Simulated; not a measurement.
The nuclear charge of neutral thorium is varied continuously with 90 electrons held in [Rn] 6d2 7s2. Method: scalar-relativistic Kohn-Sham, SCAN, spin-polarised, spherical densities, finite nucleus; open shells are filled with parallel spins first (spin-orbit coupling, left out, can overturn this in heavy ions); meta-GGA in the generalised Kohn-Sham scheme; Fermi nuclear charge, rms radius 5.7848 fm; computed with a radial shooting solver on a logarithmic mesh with Libxc functionals. By the Hellmann-Feynman theorem dE/dZ = E(electron-nucleus)/Z, the electronic potential at the nucleus (averaged over a nucleus of fixed radius). The scalar-relativistic energy here is not variational (the density holds large components alone), so the two differ by a part that grows with Z.

| Z | E (hartree) | E(electron-nucleus)/Z (hartree) | HOMO | e(HOMO) (eV) | <r> HOMO (bohr) |
|---|---|---|---|---|---|
| 89.8 | -26287.8993 | -737.739 | 6d | -2.282 | 3.236 |
| 90 | -26437.5104 | -740.451 | 6d | -3.569 | 3.102 |
| 90.2 | -26587.6803 | -743.168 | 6d | -4.951 | 2.989 |
| 90.4 | -26738.4107 | -745.889 | 7s | -6.389 | 3.982 |
| 90.6 | -26889.7026 | -748.616 | 7s | -7.671 | 3.857 |
| 90.8 | -27041.5569 | -751.347 | 7s | -9.012 | 3.743 |

The central difference of E at Z = 90 is -749.453 hartree, to compare with the third column; the second derivative is -14 hartree. No converged solution with all levels bound was reached at Z = 91.

Time and hardware: 7 timed runs behind this (1 unconverged or failed) lasted 0.44 to 2.3 s of wall time each (median 0.55 s), on one thread (processor not recorded).
